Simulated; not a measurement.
C2H7FO2Si2, SMILES `C=C[SiH2][Si](O)(O)F`, relaxed with RKS PBE0-D4/def2-TZVP from a GFN2-xTB geometry. The force threshold is 0.005 eV/Å; the program also tests the step.

Total charge 0; spin multiplicity 1.

Start:

```xyz
14

C     0.676   -1.996   -0.668
C     0.596   -1.019   -1.560
Si   -0.029    0.724   -1.199
Si   -0.507    1.026    1.009
O     0.569    0.524    2.124
O    -1.911    0.306    1.334
F    -0.682    2.609    1.344
H     1.033   -2.985   -0.917
H     0.384   -1.849    0.359
H     0.902   -1.228   -2.579
H     1.029    1.653   -1.650
H    -1.186    0.981   -2.071
H     1.392    0.984    2.253
H    -2.267    0.270    2.220
```

Problem. By how much does the energy fall, and how many steps does the optimiser take? (Estimate.)

Solution. Computed: 2.44 kcal/mol, in 35 steps, 2 of them rejected.

Problem. Which bonds change most? (An estimate is asked.)

Solution. The program gave: Si3–Si4 from 2.280 to 2.336 Å; Si4–F7 from 1.627 to 1.603 Å; C2–Si3 from 1.886 to 1.863 Å; Si3–H12 from 1.471 to 1.490 Å.

Problem. Give the relaxed structure. (An estimate is asked.)

Solution. Computed: 
```xyz
14

C     0.381   -2.046   -0.718
C     0.594   -1.033   -1.553
Si    0.115    0.733   -1.206
Si   -0.504    1.036    1.027
O     0.706    0.844    2.114
O    -1.662   -0.041    1.415
F    -1.046    2.535    1.191
H     0.674   -3.063   -0.965
H    -0.102   -1.909    0.245
H     1.076   -1.248   -2.506
H     1.274    1.634   -1.472
H    -0.986    1.175   -2.106
H     1.361    1.539    2.191
H    -1.881   -0.154    2.343
```

Wall time of a run on this molecule (14 atoms): PBE0-D4/def2-TZVP relaxation, 90 s. It ran on one NVIDIA H100 GPU, with 2 threads of AMD EPYC 7R13. The host and GPU were shared, so the time is rough. The program was a development build.
